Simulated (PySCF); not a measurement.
Be(I)(iPr) (C₃H₇BeI), SMILES [I][Be][CH](C)C.

Geometry optimised at B3LYP-D3(BJ)/def2-SVP. The structure was generated by enumeration; whether it is a known compound was not checked. The def2 effective core potentials stand for the cores of I; spin–orbit coupling is left out. One conformer was computed; it need not be the lowest.

Two levels are set side by side: TDA-PBE/def2-SVPD (PySCF) and TDA-LC-ωPBE/def2-SVPD (PySCF). Vertical, same geometry. The lowest singlet is HOMO→LUMO 98 % with PBE and HOMO→LUMO 37 %, HOMO−2→LUMO 29 %, HOMO→LUMO+2 9 % with the other functional; states are paired by order. Differences are taken from unrounded values.

```
quantity                               TDA-PBE
-------------------------------------  -------
lowest singlet excitation (eV)            5.27
lowest triplet excitation (TDA) (eV)      4.73
first bright state (f over 0.05) (eV)     6.12
its oscillator strength                   0.07
```

### Question
These are the TDA-PBE values. What does TDA-LC-ωPBE give? (The exact figures need the calculation; the answer reports its results.)

### Answer

```csv
quantity,TDA-LC-ωPBE,TDA-PBE minus TDA-LC-ωPBE
lowest singlet excitation (eV),6.42,-1.16
lowest triplet excitation (TDA) (eV),5.74,-1.01
first bright state (f over 0.05) (eV),7.13,-1.02
its oscillator strength,0.11,-0.04
```

A lower first singlet is the usual sign of a functional without exact exchange. Differences between two approximate levels are no errors against the true value.

Rough cost on one machine, each run with all the roots and properties that it gave: TDA-LC-ωPBE against TDA-PBE about 3 times.
